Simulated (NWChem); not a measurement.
```json
[
 {"": "A", "SMILES": "[NH]=[Mo](=[O])([F])[Cl]", "formula": "MoNHOClF", "geometry optimised at": "PBE0/def2-SVP"},
 {"": "B", "SMILES": "[F][Ba][F]", "formula": "BaF2", "geometry optimised at": "PBE-D3(BJ)/def2-SVP"},
 {"": "C", "SMILES": "[Bi]([CH3])([CH3])[CH3]", "formula": "C3H9Bi", "geometry optimised at": "PBE0/def2-SVP"},
 {"": "D", "SMILES": "O1CO[Si]1(F)F", "formula": "CH2F2O2Si", "geometry optimised at": "PBE0/def2-SVP"}
]
```

Question: Rank by dipole moment, lowest first, as NWChem gives it at M06-L/def2-SVP; def2 core potentials past Kr. Flexible species stand in one conformer each, which need not be the lowest.

Answer: C (0.60 D), D (1.39 D), A (1.90 D), B (7.47 D)
